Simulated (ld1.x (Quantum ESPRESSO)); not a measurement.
# Building the TM potential for Li (PW91, scalar-relativistic).

lithium, norm-conserving Troullier–Martins (Kleinman–Bylander form), made with ld1.x (Quantum ESPRESSO) 7.5 (PW91, scalar-relativistic). Core none, reference 1s2 2s1 2p0. Waves: 1s (bound): rc 0.45 bohr; 2p (bound, empty): rc 4.20 bohr. Local part: all-electron potential smoothed inside 1.45 bohr (lloc = -1). Core correction: none.

Occupied shells without a wave of their own: 2s. They enter only through the test configuration that unscreens the potential.

All-electron outer shells of the reference configuration (PW91, scalar-relativistic, ld1.x):

| shell | level (eV) | outermost node (bohr) | outermost maximum (bohr) |
| --- | --- | --- | --- |
| 1s | -52.04 | – | 0.36 |
| 2s | -2.89 | 0.83 | 3.12 |
| 2p | -1.11 | – | 3.86 |

(1) Estimate the cutoffs (Ry, on a coarse ladder) from which the occupation-weighted sum of valence levels, in a spherical-Bessel basis at the reference potential, stays within 10 and 1 mRy of its value at 400 Ry.

(2) What does a ghost test show?

(3) Which valence shell sets the plane-wave cutoff?

(4) Tests: 1s2 2s0 2p0; 1s2 2s0.5 2p0; 1s2 2s0 2p1; 1s1 2s1 2p0. Which has the largest error in its energy relative to the reference configuration, and how large is it?

Results:

(1) 300 Ry and over 300 Ry.

(2) No extra level below or beside the all-electron valence levels (s, p, d, f tested).

(3) 1s: its level needs over 300 Ry to come within 1 mRy, against 180 Ry for 2s.

(4) 1s1 2s1 2p0, with -312 meV (all-electron minus pseudo) on +68.60 eV.

Timing: the run behind this took 0.81 s of wall time on one thread (processor not recorded).
